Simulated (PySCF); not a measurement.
Below is a simulated gas-phase C 1s photoelectron spectrum of `CC(C)=[O]->[Al]([F])([F])[F]` (Al(OCMe2)F3).

Every computed line was given a Gaussian of 0.7 eV full width at half maximum and an area set by the number of equivalent atoms; the highest printed point is 100. Level of theory: delta-SCF UKS SCAN, pcX-2 on the ionised atom, pcseg-1 elsewhere, spin-free X2C (PySCF).

(binding energy (eV), intensity): (291.5, 0), (291.6, 1), (291.7, 2), (291.8, 5), (291.9, 10), (292.0, 20), (292.1, 35), (292.2, 54), (292.3, 74), (292.4, 91), (292.5, 100), (292.6, 98), (292.7, 86), (292.8, 67), (292.9, 47), (293.0, 29), (293.1, 16), (293.2, 8), (293.3, 4), (293.4, 1), (293.5, 1), (293.6, 0), (293.7, 0), (293.8, 0), (293.9, 0), (294.0, 0), (294.1, 0), (294.2, 0), (294.3, 0), (294.4, 0), (294.5, 1), (294.6, 2), (294.7, 4), (294.8, 7), (294.9, 13), (295.0, 22), (295.1, 32), (295.2, 41), (295.3, 48), (295.4, 50), (295.5, 47), (295.6, 39), (295.7, 29), (295.8, 19), (295.9, 11), (296.0, 6), (296.1, 3), (296.2, 1), (296.3, 0), (296.4, 0)

**Question.** How many maxima does the curve show, and how many computed lines lie under it?

**Answer.** The curve has 2 maxima (at 292.5 and 295.4 eV). Under it lie 2 lines from 2 inequivalent carbon sites.

**Question.** Decompose the envelope and assign each component. Bonds: Al1–O2, Al1–F12, Al1–F13, Al1–F14, O2–C3, C3–C4, C3–C5. Hydrogens: H6, H7, H8 on C4; H9, H10, H11 on C5.

**Answer.** 
```csv
position (eV),relative area,line,atoms,environment
292.53,2,C 1s,C4/C5,carbon bonded to C and 3 H
295.39,1,C 1s,C3,carbon bonded to 2 C and O
```

**Question.** What are the centre and the root-mean-square width of the whole band?

**Answer.** The area-weighted mean of the lines is 293.48 eV. Their own spread about it is 1.34 eV (rms) and each Gaussian has σ = 0.7/2.355 = 0.30 eV; the variances add, which gives 1.38 eV.

The listed C 1s values span 2.86 eV, from C4/C5 (bonded to C and 3 H) to C3 (bonded to O and 2 C).

The curve has no shake-up lines and no vibrational structure. Topologically equivalent atoms share the value of their first member; where this conformer doesn't relate them by symmetry, their own values could differ. The unrestricted hole states depart most from a pure doublet (⟨S²⟩ = 0.75; over 0.85 named) for C 1s of C3 (0.92), which makes this value less certain. The structure is a single PBE0-D3(BJ)/def2-SVP conformer in the gas phase; no vibrational or solvent corrections.

Cost: the PySCF run behind this (14 atoms in its input) took 69 s of wall time on one thread of Arm Neoverse V1, with a peak memory of 0.69 GiB. The host was shared, so the time is rough.
